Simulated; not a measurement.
Consider the redistribution: `CSBO` + `COB(Cl)Cl` → `CSB(C)O` + `OB(Cl)Cl`.

Calculated with an electronic-structure code (gas phase, PBE0-D4/def2-TZVP geometries, no zero-point term in ΔE). CBS: MP2 limit from def2 TZ/QZ plus the TZ coupled-cluster correction, frozen cores. This one scheme is used for every species. DFT in def2-TZVPP. B3LYP here is the variant with VWN-RPA as its local correlation; programs differ in this. Each species was taken in one conformer, which may not be the lowest.

Is it downhill or uphill in electronic energy at CCSD(T)/CBS, and by how much? (Best estimate.)

The calculation gave: Downhill: ΔE = -101.6 kJ/mol.

What do these levels give: B3LYP-D4, r2SCAN0-D4, BHLYP-D4, ωB97M-V, SCS-MP2/def2-QZVPP, MP2/CBS(def2)? (Estimate.)

The calculation gave: B3LYP-D4 -94.5, r2SCAN0-D4 -104.9, BHLYP-D4 -95.4, ωB97M-V -101.0, SCS-MP2/def2-QZVPP -98.5, MP2/CBS(def2) -107.0 kJ/mol.

Largest T1 diagnostic among the species: 0.013.

At CCSD(T), def2-SVP lies +9.1 kJ/mol from the extrapolated value and def2-TZVPP +2.1 kJ/mol. In def2-TZVPP, CCSD(T) changes the Hartree–Fock value by −10.7 kJ/mol (the triples alone add −0.3 kJ/mol) and MP2 changes it by −16.1 kJ/mol.

Wall-clock times of runs on species here (5 to 12 atoms): PBE0-D4/def2-TZVPP single point (4 runs), 1.8 to 4.5 s each; PBE0-D4/def2-TZVP vibrational analysis (4 runs), 54 s to 3.2 min each. They ran on 2 to 4 threads of various AMD EPYC and Arm Neoverse processors (where recorded). Some hosts were shared, so the times are rough. The program was a development build.
